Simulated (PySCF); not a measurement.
# Finite-field polarisability of Cl²⁺ (chlorine, charge +2)

[Ne] 3s2 3p3, high-spin 4S determinant. Calculation: PySCF 2.14, in dyall-acv3z (19s12p6d4f, 113 functions); no relativity, point nucleus. Frozen: [Ne]. Energy changes in a uniform field (μhartree):

| axis | F (au) | HF | MP2 | CCSD | CCSD(T) |
| --- | --- | --- | --- | --- | --- |
| x | 0.0058 | -100.588 | -96.774 | -96.509 | -96.369 |
| x | 0.0116 | -402.379 | -387.130 | -386.076 | -385.518 |

Q: Derive α along x at CCSD(T) from the two fields.

A: With ΔE = −αF²/2 − γF⁴/24, α = −(16 ΔE(F) − ΔE(2F))/(6F²) = 5.729 bohr³.

Q: And the mean polarisability at each level?

A: HF 5.980, MP2 5.753, CCSD 5.738, CCSD(T) 5.729 bohr³.
